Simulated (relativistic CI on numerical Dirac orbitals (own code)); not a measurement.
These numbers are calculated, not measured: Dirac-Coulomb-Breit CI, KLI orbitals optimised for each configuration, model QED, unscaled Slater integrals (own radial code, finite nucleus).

Configurations in the expansion (outside the closed core [Ne]): 3s2 3p6 3d9, 3s2 3p5 3d10, 3s 3p6 3d10, 3s2 3p6 3d8 4s, 3s2 3p6 3d8 4p, 3s2 3p4 3d10 4s, 3s2 3p6 3d8 4d, 3s2 3p5 3d9 4s, 3s2 3p6 3d8 4f, 3s2 3p4 3d10 4p, 3s2 3p6 3d7 4s2, 3s2 3p4 3d10 4d, 3s2 3p5 3d9 4p, 3s 3p5 3d10 4s, 3s2 3p6 3d7 4s 4p, 3s2 3p5 3d9 4d, 3s 3p5 3d10 4p, 3s2 3p6 3d8 5s, 3s2 3p6 3d7 4s 4d, 3s2 3p6 3d7 4p2, 3s2 3p5 3d9 4f, 3s 3p6 3d9 4s, 3s2 3p5 3d8 4s2, 3s2 3p6 3d8 5p, 3s 3p5 3d10 4d, 3s2 3p6 3d7 4p 4d, 3s2 3p6 3d8 5d, 3p6 3d10 4s, 3s2 3p5 3d8 4s 4p, 3s2 3p6 3d8 5f, 3s 3p6 3d9 4p, 3s2 3p6 3d8 5g, 3s2 3p6 3d7 4d2, 3s2 3p5 3d8 4s 4d, 3p6 3d10 4p, 3s2 3p5 3d8 4p2. Levels of other configurations are missing.

At this charge energies of transitions that change n are usually good to better than 1 %, and those within a shell (Δn = 0) to a few per cent.

Outline of the computed level scheme of Fm LXXIV. Lowest level of each configuration: 3s2 3p6 3d9 2D_5/2 at 0.00 eV; 3s2 3p5 3d10 2P°_3/2 at 861.14 eV; 3s 3p6 3d10 2S_1/2 at 2709.02 eV; 3s2 3p6 3d8 4s 4F_9/2 at 3278.67 eV; 3s2 3p6 3d8 4p 4D°_7/2 at 3444.95 eV.

Some strong electric-dipole decays among the lowest 45 levels: 3s 3p6 3d10 2S_1/2 → 3s2 3p5 3d10 2P°_3/2 (7.1e+13 s⁻¹); 3s2 3p5 3d10 2P°_1/2 → 3s2 3p6 3d9 2D_3/2 (6.8e+13 s⁻¹); 3s2 3p6 3d8 4p 2D°_3/2 → 3s2 3p6 3d9 2D_3/2 (6.4e+13 s⁻¹); 3s2 3p6 3d8 4p 2P°_3/2 → 3s2 3p6 3d9 2D_5/2 (5.4e+13 s⁻¹); 3s2 3p6 3d8 4p 2D°_5/2 → 3s2 3p6 3d9 2D_5/2 (4.3e+13 s⁻¹); 3s2 3p6 3d8 4p 2F°_7/2 → 3s2 3p6 3d9 2D_5/2 (4.2e+13 s⁻¹); 3s2 3p6 3d8 4p 2D°_5/2 → 3s2 3p6 3d9 2D_5/2 (3.8e+13 s⁻¹); 3s2 3p6 3d8 4p 4D°_3/2 → 3s2 3p6 3d9 2D_5/2 (3.7e+13 s⁻¹).

LS names give the leading component of a level, which can be under half, so a name can repeat, a term be missing and a line seem to break the LS rules.

Run time: the run behind this took 6.6 s on one thread (processor not recorded).
